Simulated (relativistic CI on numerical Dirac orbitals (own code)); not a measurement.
Method of calculation: Dirac-Coulomb-Breit CI, orbitals from a KLI potential per configuration, model QED (radiative potential, 1s self-energy scaled to tabulated hydrogen-like ionisation energies), unscaled Slater integrals (own radial code, finite nucleus).

Configurations in the expansion (outside the closed core [Kr] 4d10 4f14): 5s²5p⁶5d⁵, 5s²5p⁶5d⁴5f, 5s²5p⁵5d⁶, 5s²5p⁶5d⁴5g, 5s²5p⁶5d⁴6s, 5s²5p⁵5d⁵5f, 5s5p⁶5d⁶, 5s²5p⁶5d³5f6s, 5s²5p⁶5d⁴6p, 5s²5p⁵5d⁵5g, 5s5p⁶5d⁵5f, 5s²5p⁶5d³6s6p, 5s²5p⁶5d⁴6d, 5s²5p⁶5d⁴7s, 5s²5p⁶5d³6s², 5s²5p⁶5d²5f6s², 5s²5p⁶5d²5g6s², 5s²5p⁵5d³5f6s², 5p⁶5d⁷, 5p⁵5d⁸, 5p⁵5d⁷5f. Double excitations out of closed p, d and f shells are left out; levels of such configurations are missing from the list, as are those of other unlisted configurations, and high levels can miss mixing partners. These lack a partner that the ground configuration has and come out too high: 5s²5p⁵5d⁵5g.

At this charge energies of transitions that change n are usually good to better than 1 %, and those within a shell (Δn = 0) to a few per cent. Terms inside the open d or f shell come out 10 to 20 % too wide with unscaled integrals.

Outline of the computed level scheme of Mt XXXVII. Lowest level of each configuration: 5s²5p⁶5d⁵ ²D5/2 at 0.000 eV; 5s²5p⁵5d⁶ ⁴G°11/2 at 187.349 eV; 5s²5p⁶5d⁴5f ⁴G°5/2 at 192.085 eV.

Some strong electric-dipole decays among the lowest 45 levels: 5s²5p⁵5d⁶ ²P°3/2 → 5s²5p⁶5d⁵ ²D5/2 (7.5e+10 s⁻¹); 5s²5p⁵5d⁶ ⁴D°7/2 → 5s²5p⁶5d⁵ ²D5/2 (3.7e+10 s⁻¹); 5s²5p⁵5d⁶ ⁴D°7/2 → 5s²5p⁶5d⁵ ²D5/2 (2.1e+10 s⁻¹); 5s²5p⁵5d⁶ ⁴G°11/2 → 5s²5p⁶5d⁵ ²H11/2 (6.7e+09 s⁻¹).

LS names give the leading component of a level, which can be under half, so a name can repeat, a term be missing and a line seem to break the LS rules.

The run behind this took 26 s on one thread of Intel Xeon Platinum 8259CL (Skylake/Cascade Lake). The host was shared, so the time is rough.
